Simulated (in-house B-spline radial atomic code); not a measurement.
Settings and results of a run for Bh LXII (Bh61+). Method: scalar-relativistic (X2C) PBE0, spin-polarised, spherical fractional occupations, exact exchange averaged over the configuration, Fermi nucleus of rms radius 5.97332 fm. Calculated with a B-spline radial code for spherical atoms.

Command:
```bash
python run_scf.py task.json out
```
Settings (nuclear radius in fm, mass in u):
```
Z                107
configuration    [Kr] 4d10
hamiltonian      x2c
method           pbe0
spin_polarised   True
nucleus          fermi
rms_radius       5.97332
atomic_mass      270.13337
speed_of_light   137.035999084
exact_exchange   averaged over the configuration
```

Output (hartree, bohr):
```
 radial grid: 55 intervals, B-splines of order 8, outer radius 1.6856 bohr

 iter        energy (Eh)    residual
    1      -38512.321225    1.47e+01
    2      -38674.214756    1.69e+00
    3      -38678.570723    6.94e-01
    4      -38679.309673    2.85e-01
    5      -38679.454049    5.02e-02
    6      -38679.459017    4.05e-04
    7      -38679.459017    6.57e-06
    8      -38679.459017    1.58e-07

 total energy                    -38679.45902
 kinetic                           53664.3505
 electron-nucleus                 -99308.1739
 Hartree                            7473.1052
 exact exchange                     -125.1089
 exchange-correlation               -383.6320

 orbital      occ     eigenvalue          <r>       <r^2>       <1/r>       r_max
 1s up      1.000     -6341.3795   0.00965273 0.000139955     204.178    0.004793
 1s down    1.000     -6341.3795   0.00965273 0.000139955     204.178    0.004793
 2s up      1.000     -1362.7895    0.0436039  0.00233369     50.4262      0.0372
 2s down    1.000     -1362.7895    0.0436039  0.00233369     50.4262      0.0372
 2p up      3.000     -1098.3577     0.042968  0.00229064     30.6965     0.03272
 2p down    3.000     -1098.3577     0.042968  0.00229064     30.6965     0.03272
 3s up      1.000      -450.6291      0.11482   0.0152617     17.2666      0.1075
 3s down    1.000      -450.6291      0.11482   0.0152617     17.2666      0.1075
 3p up      3.000      -378.6075     0.121612   0.0172842     12.1434      0.1132
 3p down    3.000      -378.6075     0.121612   0.0172842     12.1434      0.1132
 3d up      5.000      -325.6039      0.11292   0.0148482     10.5729      0.0939
 3d down    5.000      -325.6039      0.11292   0.0148482     10.5729      0.0939
 4s up      1.000      -202.1221     0.235625   0.0628127     7.64785      0.2317
 4s down    1.000      -202.1221     0.235625   0.0628127     7.64785      0.2317
 4p up      3.000      -176.4921     0.253438   0.0730428     5.87773        0.25
 4p down    3.000      -176.4921     0.253438   0.0730428     5.87773        0.25
 4d up      5.000      -155.6327     0.255809   0.0750358     5.22928      0.2492
 4d down    5.000      -155.6327     0.255809   0.0750358     5.22928      0.2492
```

Cost of the run: 0.35 s on 1 thread of Arm Neoverse V2, with other jobs on the host.

One-electron X2C: radii and densities carry no picture-change correction, so inner-shell <1/r> comes out high (for 1s by about 2 % at Z = 33, 5 % at 54, 10 % at 75, 30 % at 118) and <r> low.
